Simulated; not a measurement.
Reactions of CH7NOSi (`C[SiH](N)O`).

Computed with an electronic-structure code on PBE0-D4/def2-TZVP structures; ΔE is electronic, products minus reactants. CBS: MP2 limit from def2 TZ/QZ plus the TZ coupled-cluster correction, frozen cores. This one scheme is used for every species, atoms too. Double bonds are as drawn, so ΔE can hold a change between cis and trans. DFT in def2-TZVPP. Open shells (•) are unrestricted, without spin–orbit coupling. Spin–orbit coupling would lower the free atoms: a little for Cl. def2 core potentials past Kr. For Hf, I outer-core shells are correlated without core-valence functions, so the limit isn't a true one: a few kJ/mol of doubt a bond, and 10 to 20 or more in all where bonds break to atoms. Each species was taken in one conformer, which may not be the lowest.

```
                                                                               reaction  CCSD(T)/CBS(def2) (kJ/mol)
                        `C[SiH](N)O` + `N[SiH2]B(O)Cl` → `C[SiH](N)[SiH2]N` + `OB(O)Cl`                         -22
                                               `C[SiH](N)O` + HCl → `N[SiH](O)Cl` + CH₄                        -116
                         `C[SiH](N)O` + `CS[SiH](N)F` → `N[Si@H](F)S[Si@@H](N)O` + `CC`                           ?
                         `C[SiH](N)O` + `N[SiH](O)Cl` → `N[Si@H](Cl)O[Si@@H](N)O` + CH₄                        -139
                                            `C[SiH](N)O` + Cl• → `C[SiH]([NH])O`• + HCl                           ?
       `C[SiH](N)O` + `N[SiH](F)[Si](N)(O)O` → `C[Si@H](N)[Si@@H](N)F` + `N[Si](O)(O)O`                         -10
                                                   `C[SiH](N)O` → H• + `C[SiH]([NH])O`•                         501
                                    `C[SiH](N)O` + `F/C=C\I` → `C[SiH](O)I` + `N/C=C\F`                         -29
`C[SiH](N)O` + `[NH2][Hf]([F])([Cl])[Cl]` → `C[SiH](O)F` + `[NH2][Hf]([NH2])([Cl])[Cl]`                           ?
                                  `C[SiH](N)O` + `N[SiH2]S` → `N[SiH2]S[SiH](N)O` + CH₄                         -94
```

Fill in the missing values. (An estimate is asked.)

The program gave: `C[SiH](N)O` + `CS[SiH](N)F` → `N[Si@H](F)S[Si@@H](N)O` + `CC`: -89.1 kJ/mol; `C[SiH](N)O` + Cl• → `C[SiH]([NH])O`• + HCl: +49.9 kJ/mol; `C[SiH](N)O` + `[NH2][Hf]([F])([Cl])[Cl]` → `C[SiH](O)F` + `[NH2][Hf]([NH2])([Cl])[Cl]`: +13.2 kJ/mol.

Largest T1 diagnostic: 0.014, for `[NH2][Hf]([F])([Cl])[Cl]`.

Wall times of runs on species here (2 to 15 atoms): PBE0-D4/def2-TZVPP single point (23 runs), 0.2 to 15 s each on 2 to 4 threads, plus one NVIDIA H100 GPU for 6 of the runs; PBE0-D4/def2-TZVP relaxation (23 runs), 0.65 s to 3 min each on 2 to 4 threads, plus one NVIDIA H100 GPU for 6 of the runs; CCSD(T)/def2-TZVPP single point (23 runs), 0.25 s to 5.1 min each on 2 to 4 threads, plus one NVIDIA H100 GPU for 6 of the runs; PBE0-D4/def2-TZVP vibrational analysis (13 runs), 1.5 s to 4 min each on 2 to 4 threads. They ran on various AMD EPYC, Arm Neoverse and Intel Xeon processors (where recorded). Some hosts and some GPUs were shared, so the times are rough. The program was a development build.
